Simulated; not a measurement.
All-electron atom: As+ in [Ar] 3d10 4s2 4p1 5s1 (not the ground configuration).

All-electron calculation, Dirac Kohn-Sham, LDA (Slater exchange, Perdew-Wang correlation), spin-unpolarised, spherical densities, finite nucleus; open shells are shared between the two j in proportion to 2j + 1; Fermi nuclear charge, rms radius 4.0968 fm. Program: a radial shooting solver on a logarithmic mesh with Libxc functionals.

Energy parts (eV):
part                       energy
total                  -61420.913
kinetic                 62784.018
electron-nucleus      -147889.604
Hartree                 25865.321
exchange-correlation    -2180.648

Orbitals (lengths in bohr, moments of r in powers of bohr; <r^-3> diverges for s and p1/2):
| orbital | occ. | eigenvalue (eV) | <r^-3> |
|---|---|---|---|
| 1s1/2 | 2 | -11710.30 | - |
| 2s1/2 | 2 | -1498.849 | - |
| 2p1/2 | 2 | -1342.177 | - |
| 2p3/2 | 4 | -1305.685 | 1063 |
| 3s1/2 | 2 | -204.5181 | - |
| 3p1/2 | 2 | -151.8555 | - |
| 3p3/2 | 4 | -146.8176 | 147.9 |
| 3d3/2 | 4 | -56.3452 | 17.37 |
| 3d5/2 | 6 | -55.6122 | 16.85 |
| 4s1/2 | 2 | -27.6867 | - |
| 4p1/2 | 0.333333 | -17.3297 | - |
| 4p3/2 | 0.666667 | -16.9354 | 11.65 |
| 5s1/2 | 1 | -6.8961 | - |

The highest occupied level is 5s1/2 at -6.896 eV. The electron density at the nucleus is 3.539e+04 e/bohr^3. The density falls to 0.001 e/bohr^3 at r = 4.80 bohr.

Run time: the run behind this needed 0.1 s on one thread (processor not recorded).
